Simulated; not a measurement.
`[OH][AlH][CH2]S` + NH₃ → `[NH2][AlH][OH]` + CH₃SH  (ligand exchange at the Al–C bond)

Calculated with an electronic-structure code (gas phase, PBE0-D4/def2-TZVP geometries, no zero-point term in ΔE). CBS: MP2 limit from def2 TZ/QZ plus the TZ coupled-cluster correction, frozen cores. This one scheme is used for every species. DFT in def2-TZVPP. Each species was taken in one conformer, which may not be the lowest.

```tsv
level	ΔE (kJ/mol)
PBE	-87.7
LC-ωPBE	-93.3
```

Question: What does CCSD(T)/CBS give? (Best estimate.)

Answer: the program gave: -92.0 kJ/mol. The listed levels differ from it by 4.3, -1.3 kJ/mol.

Largest T1 diagnostic among the species: 0.012.

In def2-TZVPP, CCSD(T) changes the Hartree–Fock value by +13.4 kJ/mol (the triples alone add +2.5 kJ/mol) and MP2 changes it by +12.4 kJ/mol. Leaving LDA and LC-ωPBE aside and taking each functional with its dispersion term where it has one, the values, not all of them listed here, spread over 13.6 kJ/mol, from B2PLYP to revPBE-D4. At CCSD(T), def2-SVP lies −3.9 kJ/mol from the extrapolated value and def2-TZVPP −0.9 kJ/mol.

CCSD(T)/CBS has its own doubt, a few kJ/mol and more with outer-core shells, so smaller differences from it don't rank the levels.

Wall times of runs on species here (4 to 9 atoms): PBE0-D4/def2-TZVPP single point (4 runs), 0.35 to 4.1 s each; PBE0-D4/def2-TZVP vibrational analysis (4 runs), 7.5 s to 2.5 min each. They ran on 2 to 4 threads of various AMD EPYC, Arm Neoverse and Intel Xeon processors (where recorded). Some hosts were shared with other jobs. The program was a development build.
